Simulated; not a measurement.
Values are calculated unless marked as measured or tabulated.
Br2+, 33 electrons, occupied as [Ar] 3d10 4s2 4p3. Code: a radial shooting solver on a logarithmic mesh with Libxc functionals. Model: Dirac Kohn-Sham, B86b exchange with PBE correlation, spin-unpolarised, spherical densities, finite nucleus; open shells are shared between the two j in proportion to 2j + 1; Fermi nuclear charge, rms radius 4.1629 fm.

Spin-orbit splittings of the eigenvalues, e(l+1/2) - e(l-1/2), with zeta = 2 splitting/(2l+1) and mean radii in bohr:

shell,occ.,splitting (eV),zeta (eV),<r> j=l-1/2,<r> j=l+1/2
2p,6,47.52,31.68,0.1627,0.1666
3p,6,6.841,4.561,0.5567,0.5671
3d,10,1.088,0.4353,0.5865,0.5905
4p,3,0.6490,0.4326,1.832,1.863

Cost: the run behind this took 0.11 s (wall time) on one thread (processor not recorded).
